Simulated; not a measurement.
Input (B3LYP-D3(BJ)/def2-TZVP):

Input:
```yaml
crystal:
  periodic: [false, false, false]
  atoms:
    - {symbol: C, position_ang: [2.31672671, 0.00740410, 0.69339163]}
    - {symbol: C, position_ang: [1.18559179, -0.00215250, 0.00913565]}
    - {symbol: C, position_ang: [0.47123089, -1.26348692, -0.37870393]}
    - {symbol: C, position_ang: [-0.95144063, -1.25128791, 0.18673869]}
    - {symbol: C, position_ang: [-1.69885249, -0.00560383, -0.27811896]}
    - {symbol: C, position_ang: [-0.95086644, 1.25237738, 0.15125295]}
    - {symbol: C, position_ang: [0.47176233, 1.24786191, -0.41454902]}
    - {symbol: H, position_ang: [2.80683011, 0.92580917, 0.97089964]}
    - {symbol: H, position_ang: [2.80626159, -0.90298275, 0.99724149]}
    - {symbol: H, position_ang: [1.01395435, -2.13740242, -0.01478840]}
    - {symbol: H, position_ang: [0.41824016, -1.32558567, -1.46989840]}
    - {symbol: H, position_ang: [-0.90204264, -1.25788752, 1.27816593]}
    - {symbol: H, position_ang: [-1.48373073, -2.15025609, -0.13173095]}
    - {symbol: H, position_ang: [-1.78888986, -0.02101055, -1.36731318]}
    - {symbol: H, position_ang: [-2.70748917, 0.00046329, 0.14106311]}
    - {symbol: H, position_ang: [-0.90128513, 1.28978347, 1.24205760]}
    - {symbol: H, position_ang: [-1.48277680, 2.14223650, -0.19243165]}
    - {symbol: H, position_ang: [0.41845737, 1.27863033, -1.50705511]}
    - {symbol: H, position_ang: [1.01497494, 2.13161524, -0.07602648]}
basis:
  gaussian:
    orbitals: def2-TZVP
hamiltonian:
  xc: b3lyp
  dispersion: d3bj
relax: {f_tol: 0.002, max_steps: 150}
```

End of the output:

```
Atom 5 at    -0.964171     1.263258     0.139551 Å, force     0.000330    -0.000911     0.000123 eV/Å
Atom 6 at     0.477137     1.256129    -0.392487 Å, force    -0.000256    -0.000290    -0.000023 eV/Å
Atom 7 at     2.840802     0.934441     0.943780 Å, force    -0.000073    -0.000221     0.000145 eV/Å
Atom 8 at     2.840289    -0.912513     0.970280 Å, force     0.000212     0.000230    -0.000304 eV/Å
Atom 9 at     1.021016    -2.140782     0.015199 Å, force    -0.000154    -0.000347    -0.000064 eV/Å
Atom 10 at     0.441328    -1.355325    -1.450101 Å, force     0.000417    -0.000207     0.000111 eV/Å
Atom 11 at    -0.938593    -1.300526     1.269252 Å, force     0.000052    -0.000236    -0.000219 eV/Å
Atom 12 at    -1.490672    -2.159037    -0.161321 Å, force    -0.000267    -0.000302    -0.000049 eV/Å
Atom 13 at    -1.828502    -0.021019    -1.358669 Å, force    -0.000558    -0.000003     0.000097 eV/Å
Atom 14 at    -2.722448     0.000665     0.151321 Å, force    -0.000052    -0.000005    -0.000034 eV/Å
Atom 15 at    -0.938049     1.332406     1.231765 Å, force     0.000038     0.000249    -0.000166 eV/Å
Atom 16 at    -1.489766     2.150074    -0.222676 Å, force    -0.000267     0.000348    -0.000069 eV/Å
Atom 17 at     0.441901     1.309180    -1.488024 Å, force     0.000250     0.000249     0.000027 eV/Å
Atom 18 at     1.021917     2.135800    -0.045699 Å, force    -0.000199     0.000264     0.000057 eV/Å
Dipole moment:    -0.137985    -0.000644    -0.047348 e Å
```
